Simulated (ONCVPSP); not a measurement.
# Building the ONCV potential for In (LDA (Perdew-Zunger), scalar-relativistic).

The input file (ONCVPSP 4.0.1):

```
# ATOM AND REFERENCE CONFIGURATION
# atsym  z   nc   nv     iexc    psfile
  In 49.00    6    4        3      upf
#
#   n    l    f
    1    0    2.00
    2    0    2.00
    2    1    6.00
    3    0    2.00
    3    1    6.00
    3    2   10.00
    4    0    2.00
    4    1    6.00
    4    2   10.00
    5    0    1.00
#
# PSEUDOPOTENTIAL AND OPTIMIZATION
# lmax
    3
#
#   l,   rc,      ep,       ncon, nbas, qcut
    0    1.65    0.00    3    7    8.10
    1    1.50    0.00    3    7    8.60
    2    1.50    0.00    3    8    9.30
    3    1.60    0.16    4    8    7.80
#
# LOCAL POTENTIAL
# lloc, lpopt,  rc(5),   dvloc0
    4    5    1.50    0.00
#
# VANDERBILT-KLEINMAN-BYLANDER PROJECTORs
# l, nproj, debl
    0    2    1.00
    1    2    3.70
    2    2    4.00
    3    2    2.70
#
# MODEL CORE CHARGE
# icmod, fcfact, rcfact
    2    0.65    1.00
#
# LOG DERIVATIVE ANALYSIS
# epsh1, epsh2, depsh
   -7.00    5.00    0.04
#
# OUTPUT GRID
# rlmax, drl
    6.00    0.01
#
# TEST CONFIGURATIONS
# ncnf
    4
# nvcnf
#   n    l    f
    5
    4    0    2.00
    4    1    6.00
    4    2   10.00
    5    0    2.00
    5    1    1.00
#
    4
    4    0    2.00
    4    1    6.00
    4    2   10.00
    5    0    2.00
#
    4
    4    0    2.00
    4    1    6.00
    4    2   10.00
    5    0    0.00
#
    5
    4    0    2.00
    4    1    6.00
    4    2   10.00
    5    0    1.00
    5    1    2.00
#
```

Command:

```bash
oncvpsp.x < In.dat > In.out
```

Output (shortened: citation, most of the input echo, consistency checks and plot data are left out):

```
ONCVPSP  (Optimized Norm-Conservinng Vanderbilt PSeudopotential)
scalar-relativistic version 4.0.1

#   n    l    f        energy (Ha)
    1    0    2.00    -1.0194091E+03
    2    0    2.00    -1.5323645E+02
    2    1    6.00    -1.3769265E+02
    3    0    2.00    -2.9600610E+01
    3    1    6.00    -2.4509909E+01
    3    2   10.00    -1.6581707E+01
    4    0    2.00    -5.0592666E+00
    4    1    6.00    -3.5371726E+00
    4    2   10.00    -1.3507320E+00
    5    0    1.00    -8.8666520E-01

Reference configufation results
  iterations    21
  all-electron total energy (Ha)   -5.87551776D+03

Begin loop to  construct optimized pseudo wave functions
and semi-local pseudopoentials for all angular momenta

Calculating optimized projector #   1

 for l=   0

    Fraction of norm inside rc  0.987938
    Optimizing pswf for qcut=   8.09 a_B^-1,  ecut=  32.76 Ha
    Residual kinetic energy error=  3.40D-07 Ha

    Energy error per electron        Cutoff
         Ha          eV             Ha
         0.01000     0.27211        8.12
         0.00100     0.02721       18.26
         0.00010     0.00272       23.68
         0.00001     0.00027       27.48

Calculating optimized projector #   2

 for l=   0

    Fraction of norm inside rc  0.174643
    Optimizing pswf for qcut=   8.09 a_B^-1,  ecut=  32.76 Ha
    Residual kinetic energy error=  9.51D-07 Ha

    Energy error per electron        Cutoff
         Ha          eV             Ha
         0.01000     0.27211        7.57
         0.00100     0.02721       19.49
         0.00010     0.00272       25.18
         0.00001     0.00027       28.98

   Wellstate for l =  1  n =  6
     eigenvalue =   0.1628
     asymptotic potential =   0.6628
     half-point radius =  4.3423

Calculating optimized projector #   1

 for l=   1

    Fraction of norm inside rc  0.943449
    Optimizing pswf for qcut=   8.60 a_B^-1,  ecut=  36.98 Ha
    Residual kinetic energy error=  1.45D-07 Ha

    Energy error per electron        Cutoff
         Ha          eV             Ha
         0.01000     0.27211       18.26
         0.00100     0.02721       22.97
         0.00010     0.00272       27.02
         0.00001     0.00027       30.35

Calculating optimized projector #   2

 for l=   1

    Fraction of norm inside rc  0.042484
    Optimizing pswf for qcut=   8.60 a_B^-1,  ecut=  36.98 Ha
    Residual kinetic energy error=  5.04D-07 Ha

    Energy error per electron        Cutoff
         Ha          eV             Ha
         0.01000     0.27211       13.56
         0.00100     0.02721       18.61
         0.00010     0.00272       22.65
         0.00001     0.00027       25.96

   Wellstate for l =  2  n =  6
     eigenvalue =   2.6493
     asymptotic potential =   3.1493
     half-point radius =  2.5781

Calculating optimized projector #   1

 for l=   2

    Fraction of norm inside rc  0.784926
    Optimizing pswf for qcut=   9.30 a_B^-1,  ecut=  43.22 Ha
    Residual kinetic energy error=  4.55D-06 Ha

    Energy error per electron        Cutoff
         Ha          eV             Ha
         0.01000     0.27211       27.11
         0.00100     0.02721       32.92
         0.00010     0.00272       37.66
         0.00001     0.00027       42.27

Calculating optimized projector #   2

 for l=   2

    Fraction of norm inside rc  0.070841
    Optimizing pswf for qcut=   9.30 a_B^-1,  ecut=  43.22 Ha
    Residual kinetic energy error=  1.17D-05 Ha

    Energy error per electron        Cutoff
         Ha          eV             Ha
         0.01000     0.27211       26.59
         0.00100     0.02721       33.35
         0.00010     0.00272       38.75
         0.00001     0.00027       44.21

   Wellstate for l =  3  n =  4
     eigenvalue =   0.1600
     asymptotic potential =   0.6600
     half-point radius =  3.7468

   Wellstate for l =  3  n =  6
     eigenvalue =   2.8600
     asymptotic potential =   3.3600
     half-point radius =  3.1350

Calculating optimized projector #   1

 for l=   3

    Fraction of norm inside rc  0.096473
    Optimizing pswf for qcut=   7.79 a_B^-1,  ecut=  30.35 Ha
    Residual kinetic energy error=  2.28D-04 Ha

    Energy error per electron        Cutoff
         Ha          eV             Ha
         0.01000     0.27211       19.51
         0.00100     0.02721       26.32
         0.00010     0.00272       43.62
         0.00001     0.00027      101.31

Calculating optimized projector #   2

 for l=   3

    Fraction of norm inside rc  0.124088
    Optimizing pswf for qcut=   7.79 a_B^-1,  ecut=  30.35 Ha
    Residual kinetic energy error=  1.51D-02 Ha

    Energy error per electron        Cutoff
         Ha          eV             Ha
         0.01000     0.27211       31.79
         0.00100     0.02721       82.49
         0.00010     0.00272      129.49
         0.00001     0.00027      143.30

Construct Vanderbilt / Kleinmman-Bylander projectors

B matrix Hermiticity error, ll=   0
   1   2    7.6188E-04

  Orthonormal projector coefficients -4.3781E+00  2.6638E+00

B matrix Hermiticity error, ll=   1
   1   2   -4.0952E-04

  Orthonormal projector coefficients  1.8250E+00 -6.7482E-01

B matrix Hermiticity error, ll=   2
   1   2   -4.5112E-04

  Orthonormal projector coefficients -2.9825E+00 -7.4914E-01

B matrix Hermiticity error, ll=   3
   1   2   -8.0908E-05

  Orthonormal projector coefficients -8.2513E+00 -2.4751E+00

Model core correction analysis
  based on d2Exc/dn_idn_j

d2excae - all-electron derivatives

   -3.199205D-02   -2.939842D-02   -2.169266D-02   -3.061856D-03
   -2.939850D-02   -2.791622D-02   -2.198478D-02   -3.847570D-03
   -2.169295D-02   -2.198511D-02   -2.088916D-02   -9.212673D-03
   -3.061811D-03   -3.847335D-03   -9.209310D-03   -3.821518D-02

d2excps - pseudofunction derivatives with no core correction

   -4.858312D-02   -3.593192D-02   -2.276670D-02   -5.007102D-03
   -3.593294D-02   -3.297841D-02   -2.452844D-02   -4.509104D-03
   -2.276719D-02   -2.452883D-02   -2.313114D-02   -9.264496D-03
   -5.007593D-03   -4.508895D-03   -9.261120D-03   -3.852141D-02

rms 2nd derivative error    5.093464E-03

amplitude prefactor, scale prefactor
   19.0507    1.0869

d2excps - pseudofunction derivatives with core correction

   -2.864891D-02   -2.702337D-02   -1.989772D-02   -2.852553D-03
   -2.702334D-02   -2.783019D-02   -2.259013D-02   -3.598846D-03
   -1.989789D-02   -2.259043D-02   -2.230440D-02   -8.988909D-03
   -2.852492D-03   -3.598603D-03   -8.985530D-03   -3.828546D-02

rms 2nd derivative error    1.413385E-03

Pseudoatom total energy -190.166064

Diagnostic tests using Vanderbilt-Kleinman-Bylander pseudopotentials
  1 or more projectors used as specified by nproj input data

   l    rcore       rmatch      e in        delta e   norm test  slope test

   0   1.6509171   1.7010425  -5.0592666  -0.0000593   1.0024801   1.0024378
   0   1.6509171   1.7010425  -0.8866652  -0.0000402   0.9992129   0.9994382

   1   1.5002291   1.5457793  -3.5371726   0.0000036   1.0002446   1.0002449
   1   1.5002291   1.5457793   0.1628274   0.0000855   1.0002452   1.0002452

   2   1.5002291   1.5457793  -1.3507320  -0.0000411   1.0001280   1.0001153
   2   1.5002291   1.5457793   2.6492680   0.0000484   1.0002955   1.0002955

   3   1.6022688   1.6509171   0.1600000   0.0000242   1.0000671   1.0000671
   3   1.6022688   1.6509171   2.8600000   0.0000155   1.0002664   1.0002664

 Testing for bound ghosts
   n   l    E NL Schr. Eq   E Basis Diag.   E Cutoff

   1   0       -5.059326       -5.059326     70.35
   2   0       -0.886705       -0.876267     70.35

   2   1       -3.537169       -3.537170     99.71

   3   2       -1.350773       -1.350427    153.31

   4   3       -0.150432        0.114626    150.33

 Testing for highly-localized positive-energy ghosts
       l    <radius>/rc     E Basis Diag.   E Cutoff

       0        0.723485        0.555384     70.35  WARNING - GHOST(+)

Test configuration 0

   n   l     f        eae           eps        diff
   1   0  2.0000-1019.40910127
   2   0  2.0000 -153.23644526
   2   1  6.0000 -137.69264649
   3   0  2.0000  -29.60060977
   3   1  6.0000  -24.50990945
   3   2 10.0000  -16.58170654
   4   0  2.0000   -5.05926656   -5.05932584   -5.93D-05
   4   1  6.0000   -3.53717260   -3.53716904    3.56D-06
   4   2 10.0000   -1.35073203   -1.35077313   -4.11D-05
   5   0  1.0000   -0.88666520   -0.88670538   -4.02D-05

    Total energies and differences
      AE_ref= -5.87551776D+03  AE_tst= -5.87551776D+03  dif=  0.00D+00
      PS_ref= -1.90166064D+02  PS_tst= -1.90166064D+02  dif= -1.62D-12
      PSP excitation error=  1.62D-12

Test configuration 1

   n   l     f        eae           eps        diff
   1   0  2.0000-1018.73400488
   2   0  2.0000 -152.56766628
   2   1  6.0000 -137.02337375
   3   0  2.0000  -28.93145366
   3   1  6.0000  -23.84075009
   3   2 10.0000  -15.91294082
   4   0  2.0000   -4.39013242   -4.38954101    5.91D-04
   4   1  6.0000   -2.86812653   -2.86841976   -2.93D-04
   4   2 10.0000   -0.68762377   -0.68827475   -6.51D-04
   5   0  2.0000   -0.31187459   -0.31214316   -2.69D-04
   5   1  1.0000   -0.09933377   -0.09937098   -3.72D-05

    Total energies and differences
      AE_ref= -5.87551776D+03  AE_tst= -5.87644588D+03  dif= -9.28D-01
      PS_ref= -1.90166064D+02  PS_tst= -1.91094576D+02  dif= -9.29D-01
      PSP excitation error=  3.95D-04

Test configuration 2

   n   l     f        eae           eps        diff
   1   0  2.0000-1019.01354268
   2   0  2.0000 -152.84560382
   2   1  6.0000 -137.30151117
   3   0  2.0000  -29.20926530
   3   1  6.0000  -24.11857741
   3   2 10.0000  -16.19068006
   4   0  2.0000   -4.66806934   -4.66749977    5.70D-04
   4   1  6.0000   -3.14616849   -3.14653132   -3.63D-04
   4   2 10.0000   -0.96475373   -0.96548445   -7.31D-04
   5   0  2.0000   -0.56255702   -0.56282080   -2.64D-04

    Total energies and differences
      AE_ref= -5.87551776D+03  AE_tst= -5.87624028D+03  dif= -7.23D-01
      PS_ref= -1.90166064D+02  PS_tst= -1.90888861D+02  dif= -7.23D-01
      PSP excitation error=  2.74D-04

Test configuration 3

   n   l     f        eae           eps        diff
   1   0  2.0000-1019.84202275
   2   0  2.0000 -153.66290282
   2   1  6.0000 -138.11951262
   3   0  2.0000  -30.02743692
   3   1  6.0000  -24.93672064
   3   2 10.0000  -17.00814116
   4   0  2.0000   -5.48491335   -5.48742664   -2.51D-03
   4   1  6.0000   -3.96227283   -3.96286731   -5.94D-04
   4   2 10.0000   -1.76856955   -1.76835727    2.12D-04

    Total energies and differences
      AE_ref= -5.87551776D+03  AE_tst= -5.87446158D+03  dif=  1.06D+00
      PS_ref= -1.90166064D+02  PS_tst= -1.89109646D+02  dif=  1.06D+00
      PSP excitation error= -2.38D-04

Test configuration 4

   n   l     f        eae           eps        diff
   1   0  2.0000-1018.79521950
   2   0  2.0000 -152.62751096
   2   1  6.0000 -137.08317075
   3   0  2.0000  -28.99208003
   3   1  6.0000  -23.90134660
   3   2 10.0000  -15.97339508
   4   0  2.0000   -4.45125016   -4.45094749    3.03D-04
   4   1  6.0000   -2.92915743   -2.92908676    7.07D-05
   4   2 10.0000   -0.74643421   -0.74656319   -1.29D-04
   5   0  1.0000   -0.34849947   -0.34866418   -1.65D-04
   5   1  2.0000   -0.12478750   -0.12478831   -8.10D-07

    Total energies and differences
      AE_ref= -5.87551776D+03  AE_tst= -5.87622766D+03  dif= -7.10D-01
      PS_ref= -1.90166064D+02  PS_tst= -1.90876142D+02  dif= -7.10D-01
      PSP excitation error=  1.78D-04
```

The run took about 3.4 s on one core of a shared server CPU.
